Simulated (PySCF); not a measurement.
Someone meant to run BHANDHLYP/6-31G* run with PySCF on H$_{3}$BF$_{2}$Ge (SMILES F[B](F)[GeH3]), singlet, at a GFN2-xTB geometry.

Here is a job for PySCF.
```python
from pyscf import gto, scf, dft

mol = gto.Mole()
mol.atom = '''
    B    -0.74980627    0.45169613   -0.53304884
    F    -1.93685746   -0.08539515   -0.70101394
    F    -0.62137183    1.62948473   -1.10032076
    Ge    0.72802710   -0.43955751    0.51162250
    H     0.69369556   -0.10981571    1.96463862
    H     0.68580292   -1.92672432    0.46747996
    H     2.09672909   -0.05290652    0.07321797
'''
mol.basis = '6-31g*'
mol.verbose = 4
mol.build()

mf = dft.RKS(mol)
mf.xc = '0.5*HF + 0.5*B88 + LYP'
mf.kernel()
```

The log (banner, timings and long lists left out):

```
[INPUT]  2 F     -1.936857460000  -0.085395150000  -0.701013940000 AA   -3.660130141721  -0.161373445866  -1.324724356102 Bohr   0.0
[INPUT]  3 F     -0.621371830000   1.629484730000  -1.100320760000 AA   -1.174222580220   3.079279863861  -2.079304885573 Bohr   0.0
[INPUT]  4 Ge     0.728027100000  -0.439557510000   0.511622500000 AA    1.375771830261  -0.830643309896   0.966826404165 Bohr   0.0
[INPUT]  5 H      0.693695560000  -0.109815710000   1.964638620000 AA    1.310894622227  -0.207521616075   3.712628925543 Bohr   0.0
[INPUT]  6 H      0.685802920000  -1.926724320000   0.467479960000 AA    1.295979694227  -3.640981282339   0.883409093123 Bohr   0.0
[INPUT]  7 H      2.096729090000  -0.052906520000   0.073217970000 AA    3.962243737509  -0.099978833004   0.138361910697 Bohr   0.0

nuclear repulsion = 246.20791099232
number of shells = 36
number of NR pGTOs = 188
number of NR cGTOs = 80
basis = 6-31g*
ecp = {}

******** <class 'pyscf.dft.rks.RKS'> ********
method = RKS
initial guess = minao
damping factor = 0
level_shift factor = 0
DIIS = <class 'pyscf.scf.diis.CDIIS'>
diis_start_cycle = 1
diis_space = 8
diis_damp = 0
SCF conv_tol = 1e-09
SCF conv_tol_grad = None
SCF max_cycles = 50
direct_scf = True
direct_scf_tol = 1e-13
XC library pyscf.dft.libxc version 7.1.2
    S. Lehtola, C. Steigemann, M. J. T. Oliveira, and M. A. L. Marques,  SoftwareX 7, 1–5 (2018)
XC functionals = 0.5*HF + 0.5*B88 + LYP
Traceback (most recent call last):
  File "input.py", line 19, in <module>
  File "<string>", line 2, in kernel
  File "site-packages/pyscf/scf/hf.py", line 2089, in scf
  File "site-packages/pyscf/dft/rks.py", line 556, in dump_flags
  File "site-packages/pyscf/dft/rks.py", line 367, in dump_flags
  File "site-packages/pyscf/dft/libxc.py", line 301, in xc_reference
  File "site-packages/pyscf/dft/libxc.py", line 1435, in _get_xc
  File "site-packages/pyscf/dft/libxc.py", line 1426, in _get_system_xc
  File "site-packages/pyscf/dft/libxc.py", line 1279, in __init__
  File "site-packages/pyscf/dft/libxc.py", line 686, in parse_xc
  File "site-packages/pyscf/dft/libxc.py", line 637, in parse_token
KeyError: "LibXCFunctional: name 'LYP' not found."
```

Problem. Why isn't this the intended calculation, and what should change?

Solution. The text has no comma between exchange and correlation. The program stops before any SCF cycle: `KeyError: "LibXCFunctional: name 'LYP' not found."`. Mend: '0.5*HF + 0.5*B88, LYP'.
```diff
 mf = dft.RKS(mol)
-mf.xc = '0.5*HF + 0.5*B88 + LYP'
+mf.xc = 'bhandhlyp'
 mf.kernel()
```
The mended run converges to -2303.04169 Eh.
